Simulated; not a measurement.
Results of a calculation; reference values are marked as such.
The francium ion Fr2+, 85 electrons, occupied as [Hg] 6p5.

Code: a radial shooting solver on a logarithmic mesh with Libxc functionals. Model: Dirac Kohn-Sham, BLYP, spin-unpolarised, spherical densities, point nucleus; open shells fill j = l - 1/2 first.

Energy parts (hartree):
| part | energy |
|---|---|
| total | -24329.0437 |
| kinetic | 29032.6673 |
| electron-nucleus | -62099.0677 |
| Hartree | 9171.1058 |
| exchange-correlation | -433.7491 |

Orbitals (lengths in bohr, moments of r in powers of bohr; r(max) is where P^2 peaks; r(90%) holds 90 % of the orbital's charge):
orbital	occ.	eigenvalue (hartree)	r(max)	<r>	<1/r>	r(90%)	small-component weight
1s1/2	2	-3720.359	0.008939	0.01479	111.6	0.0272	1.12e-01
2s1/2	2	-680.3602	0.05273	0.06144	27.89	0.0968	2.61e-02
2p1/2	2	-654.7282	0.03815	0.05010	27.80	0.0843	2.62e-02
2p3/2	4	-547.7506	0.04646	0.05966	21.37	0.0969	2.26e-02
3s1/2	2	-168.2115	0.1485	0.1598	10.19	0.236	8.88e-03
3p1/2	2	-156.6145	0.1380	0.1506	10.09	0.227	8.83e-03
3p3/2	4	-132.3399	0.1546	0.1679	8.398	0.251	7.78e-03
3d3/2	4	-113.6545	0.1194	0.1453	8.301	0.226	7.67e-03
3d5/2	6	-108.5984	0.1239	0.1505	7.941	0.233	7.40e-03
4s1/2	2	-41.11340	0.3320	0.3499	4.351	0.502	3.14e-03
4p1/2	2	-35.98911	0.3287	0.3495	4.238	0.507	3.04e-03
4p3/2	4	-29.84708	0.3617	0.3850	3.654	0.557	2.64e-03
4d3/2	4	-21.59432	0.3508	0.3850	3.467	0.572	2.43e-03
4d5/2	6	-20.45231	0.3606	0.3960	3.340	0.588	2.33e-03
4f5/2	6	-9.66246	0.3121	0.3945	3.043	0.618	1.98e-03
4f7/2	8	-9.38243	0.3164	0.4002	2.996	0.626	1.94e-03
5s1/2	2	-8.68933	0.7046	0.7502	1.876	1.06	9.35e-04
5p1/2	2	-6.80894	0.7309	0.7889	1.760	1.13	8.44e-04
5p3/2	4	-5.49041	0.8042	0.8717	1.546	1.25	7.11e-04
5d3/2	4	-2.78450	0.8932	1.015	1.302	1.49	5.25e-04
5d5/2	6	-2.60146	0.9193	1.048	1.255	1.54	4.96e-04
6s1/2	2	-1.59101	1.572	1.739	0.7541	2.48	1.99e-04
6p1/2	2	-1.10802	1.755	1.988	0.6521	2.88	1.51e-04
6p3/2	3	-0.92315	1.965	2.233	0.5714	3.23	1.20e-04

The highest occupied level is 6p3/2 at -25.120 eV. Summed over all electrons, <r^2> = 56.94 bohr^2, which gives a Langevin (diamagnetic) susceptibility term of -45.1 x 10^-6 cm^3/mol. The density falls to 0.001 e/bohr^3 at r = 3.98 bohr.

The calculation behind this took 0.25 s on one thread (processor not recorded).
